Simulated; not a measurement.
Task: Sg IV, 103 electrons, occupied as [Rn] 5f13 6d4 (not the ground configuration). All-electron calculation, scalar-relativistic Kohn-Sham, SCAN, spin-polarised, spherical densities, finite nucleus; open shells are filled with parallel spins first (spin-orbit coupling, left out, can overturn this in heavy ions); meta-GGA in the generalised Kohn-Sham scheme; Fermi nuclear charge, rms radius 5.97 fm (estimated from 0.836 A^(1/3) + 0.57 fm). Program: a radial shooting solver on a logarithmic mesh with Libxc functionals. Some entries of the table are withheld. Estimate them.

orbital  occ.  eigenvalue (eV)  r(max) (bohr)  <1/r> (bohr^-1)
1s down     1        -165898.9       0.006074            163.2
1s up       1        -165898.9       0.006074            163.2
2s up       1        -32956.02        0.03811            38.59
2s down     1        -32955.92        0.03811            38.59
2p up       3        -25689.44        0.03431            29.10
2p down     3        -25689.34        0.03431            29.10
3s up       1        -8732.974         0.1093            13.94
3s down     1        -8732.783         0.1093            13.94
3p up       3        -6771.431         0.1160            11.35
3p down     3        -6771.194         0.1160            11.36
3d up       5        -5432.637        0.09583            10.31
3d down     5        -5432.374        0.09583            10.31
4s up       1        -2444.999         0.2424            6.104
4s down     1        -2444.734         0.2424            6.103
4p up       3        -1807.281         0.2663            5.122
4p down     3        -1807.075         0.2664            5.121
4d up       5        -1294.742         0.2689            4.599
4d down     5        -1294.486         0.2690            4.599
4f up       7        -798.5656         0.2285            4.249
4f down     7        -798.2102         0.2285            4.249
5s up       1        -621.0092         0.4878            2.852
5s down     1        -619.7725         0.4876            2.854
5p up       3        -413.3913         0.5519            2.390
5p down     3        -412.0162         0.5518            2.391
5d up       5        -231.4140         0.6090            2.033
5d down     5        -230.0621         0.6090            2.033
6s up       1              (1)            (2)            1.246
6s down     1              (3)            (4)            1.253
6p up       3         -72.4969          1.210           0.9609
6p down     3         -69.8489          1.203           0.9699
5f up       7         -64.3931         0.6978            1.545
5f down     6         -62.9212         0.6975            1.552
6d up       4         -32.2285            (5)           0.6641

Result: 
(1) 6s up eigenvalue (eV): -123.2171
(2) 6s up r(max) (bohr): 0.9971
(3) 6s down eigenvalue (eV): -121.2216
(4) 6s down r(max) (bohr): 0.9952
(5) 6d up r(max) (bohr): 1.611

Run time: the run behind this took 0.35 s (wall time) on one thread (processor not recorded).
